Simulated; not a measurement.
Input and output for `OC1=[C]([GaH2])B1Cl`.

```yaml
crystal:
  periodic: [false, false, false]
  atoms:
    - {symbol: O, position_ang: [2.116570, 0.255153, -1.295148]}
    - {symbol: C, position_ang: [0.824280, 0.658757, -0.618244]}
    - {symbol: C, position_ang: [-0.075190, 0.119033, -0.112168]}
    - {symbol: Ga, position_ang: [-0.843701, -1.332632, 1.012918]}
    - {symbol: B, position_ang: [-0.297471, 1.437524, -0.627151]}
    - {symbol: Cl, position_ang: [-1.369994, 2.841093, -1.236929]}
    - {symbol: H, position_ang: [2.330933, -0.594518, -0.516034]}
    - {symbol: H, position_ang: [-1.789965, -2.471725, 0.562101]}
    - {symbol: H, position_ang: [-0.993161, -1.182136, 2.630692]}
basis:
  gaussian: {orbitals: cc-pVDZ}
magnetization: {spin_polarized: true, initial_magnetization: 2}
hamiltonian: {xc: {name: B97}}
output: {forces: true}
```

```sh
$ dft run in.yaml --threads 2 --pin off --events-out ev --progress --plain --max-ram 22528MiB --backend cpu
```

It prints (some lines left out):

```
Functional definition: B97
1173 factors; integrals over basis functions are off by at most 9.8e-4 eV
mean field evaluation 1: about -69713.6358 eV, gradient 5.5e1 eV
mean field evaluation 2: about -69626.3969 eV, gradient 1.3e2 eV
mean field evaluation 4: about -69719.0549 eV, gradient 4.9e1 eV
mean field evaluation 8: about -69732.0579 eV, gradient 1.1e0 eV
mean field evaluation 16: about -69732.2440 eV, gradient 5.4e-2 eV
mean field -69732.29225830 eV, -2562.6144742470 hartree, gradient 1.6e-5 eV, S^2 2.005241; 6 other end points of the search recorded, 0 dependent functions left out
reference -69732.29229507 eV, -2562.6144755985 hartree; 39, 37 occupied and 77, 79 virtual orbitals, 1173 factors
Total energy: -69732.29229507 eV, -2562.6144755985 hartree
Atom 0 at     2.116570     0.255153    -1.295148 Å, force    -2.014603    -2.181373     5.349203 eV/Å
Atom 1 at     0.824280     0.658757    -0.618244 Å, force    19.022342     2.651050    -9.195905 eV/Å
Atom 2 at    -0.075190     0.119033    -0.112168 Å, force   -12.351602    -8.840611     7.651208 eV/Å
Atom 3 at    -0.843701    -1.332632     1.012918 Å, force     1.099644    -0.436905     1.916207 eV/Å
Atom 4 at    -0.297471     1.437524    -0.627151 Å, force    -6.098878     7.756708    -1.981068 eV/Å
Atom 5 at    -1.369994     2.841093    -1.236929 Å, force     1.658026    -2.154947     1.080474 eV/Å
Atom 6 at     2.330933    -0.594518    -0.516034 Å, force    -0.588486     3.188387    -3.454357 eV/Å
Atom 7 at    -1.789965    -2.471725     0.562101 Å, force    -0.513238    -0.294264    -0.769144 eV/Å
Atom 8 at    -0.993161    -1.182136     2.630692 Å, force    -0.213206     0.311955    -0.596618 eV/Å
Dipole moment:     0.128610     0.342244    -0.267460 e Å
```

Run time 27 s (2 threads of an AMD EPYC 7R13 on a shared host); peak host memory 0.6 GiB.
